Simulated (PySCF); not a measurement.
CH10BGeNO.
Atom-mapped SMILES: `[BH3-:1][NH2+:2][CH2:3][O:4][GeH3:5]` (hydrogens: H6, H7, H8 on B1; H9, H10 on N2; H11, H12 on C3; H13, H14, H15 on Ge5)

Computed with PySCF at PBE0/pcSseg-1 and PBE0/def2-SVPD, non-relativistic, on one gas-phase PBE0-D3(BJ)/def2-SVP geometry that isn't relaxed in the solvent. The solvent is an IEF-PCM continuum (van der Waals radii × 1.2). Only the electrostatic response of the medium enters. Spin–orbit coupling is left out although an atom past zinc is present.

Gas phase at PBE0/pcSseg-1: HOMO -7.71 eV, LUMO -0.41 eV, dipole 5.94 D.

Task: What does the continuum do to the energy, the frontier levels and the dipole at PBE0/pcSseg-1 in acetone and dimethylsulfoxide?

Result: 
```csv
solvent,ε,E(solvent) − E(gas) (kcal/mol),polarisation term (kcal/mol),distortion of the solute (kcal/mol),HOMO (eV),LUMO (eV),dipole (D)
acetone,20.49,-11.56,-13.09,1.53,-8.17,0.26,6.84
dimethylsulfoxide,46.83,-12.08,-13.76,1.68,-8.18,0.28,6.87
```

The first energy column is the sum of the next two and covers electrostatics alone. From acetone to dimethylsulfoxide the lowering changes by a factor 1.05, Onsager's factor (ε − 1)/(2ε + 1) by 1.04 and ε itself by 2.3.

Task: Which radius a makes the point-dipole formula ΔE = −[(ε − 1)/(2ε + 1)]·μ²/a³ give the value in dimethylsulfoxide, with the gas-phase dipole?

Result: μ = 2.337 au and |ΔE| = 0.01925 Eh give a = 2.73 Å; the farthest nucleus lies 3.94 Å from the centroid of the nuclei, so such a sphere wouldn't even hold the nuclei. The formula assumes a rigid point dipole at the centre of a sphere.

Task: Which Hirshfeld charges (PBE0/pcSseg-1) respond most in acetone (means over atoms taken as equivalent)?

Result: 
```
      atoms                      environment  gas (e)  solvent (e)  change
     H9/H10                     N–H hydrogen   +0.154       +0.169  +0.015
   H6/H7/H8                     B–H hydrogen   -0.109       -0.122  -0.013
         O4        oxygen bonded to C and Ge   -0.247       -0.254  -0.007
         B1            four-coordinate boron   -0.096       -0.103  -0.007
         N2  nitrogen bonded to B, C and 2 H   -0.049       -0.044  +0.005
        Ge5    germanium bonded to O and 3 H   +0.405       +0.410  +0.005
         C3       sp3 carbon bound to oxygen   +0.066       +0.068  +0.002
H13/H14/H15                    Ge–H hydrogen   -0.056       -0.054  +0.002
    H11/H12               methylene hydrogen   +0.055       +0.057  +0.002
```

Task: Which Mayer bond orders change most in acetone?

Result: 
| bond | length (Å) | gas | solvent | change |
| --- | --- | --- | --- | --- |
| B1–N2 | 1.628 | 0.611 | 0.665 | +0.054 |
| O4–Ge5 | 1.799 | 0.771 | 0.750 | -0.021 |
| N2–H9 | 1.022 | 0.925 | 0.912 | -0.013 |
| N2–H10 | 1.022 | 0.925 | 0.914 | -0.011 |
| B1–H7 | 1.226 | 0.985 | 0.980 | -0.005 |
| Ge5–H13 | 1.543 | 0.924 | 0.928 | +0.004 |
| C3–O4 | 1.382 | 0.960 | 0.963 | +0.003 |
| B1–H6 | 1.227 | 0.982 | 0.980 | -0.002 |

Task: How do the nuclear quadrupole coupling constants eQVzz/h respond in acetone?

Result: 
| nucleus | Q (barn) | gas (MHz) | solvent (MHz) | η gas | η solvent |
| --- | --- | --- | --- | --- | --- |
| 11B at B1 | 0.04059 | 2.36 | 2.00 | 0.01 | 0.01 |
| 14N at N2 | 0.02044 | -2.50 | -2.05 | 0.19 | 0.32 |
| 17O at O4 | -0.0256 | -10.51 | -10.52 | 0.56 | 0.55 |
| 73Ge at Ge5 | -0.196 | -79.72 | -84.08 | 0.12 | 0.07 |

Gas phase at PBE0/def2-SVPD: HOMO -7.70 eV, LUMO -0.65 eV, dipole 5.78 D.

Task: What does the continuum do to the energy, the frontier levels and the dipole at PBE0/def2-SVPD in acetone?

Result: 
| solvent | ε | E(solvent) − E(gas) (kcal/mol) | polarisation term (kcal/mol) | distortion of the solute (kcal/mol) | HOMO (eV) | LUMO (eV) | dipole (D) |
| --- | --- | --- | --- | --- | --- | --- | --- |
| acetone | 20.49 | -11.25 | -13.08 | 1.83 | -8.15 | -0.03 | 6.83 |

The atom shares or the degeneracy of the HOMO differ from the gas phase in acetone, so that column needn't follow one orbital.

Task: How does the static polarisability (PBE0/def2-SVPD, frozen core, with the continuum's full static response) change?

Result: 
```
 medium  isotropic (au)  principal values (au)  ⟨r²⟩ of the electrons (bohr²)
    gas            76.4       68.6, 70.6, 89.9                         1094.1
acetone            99.4      94.1, 96.8, 107.3                         1098.1
```

The isotropic value in acetone is 1.30 times the gas-phase one; no cavity-field correction is applied. ⟨r²⟩ is taken about the centre of nuclear charge.

Time: 24 s wall; peak memory 1.1 GiB. Hardware: Arm Neoverse N1, one thread, no GPU (shared host). This is the whole shielding run at PBE0/pcSseg-1 in dimethylsulfoxide, SCF included.

Conformer computed: `[BH3-:1][NH2+:2][CH2:3][O:4][GeH3:5]`: B1–N2–C3–O4 178°, N2–C3–O4–Ge5 98°.
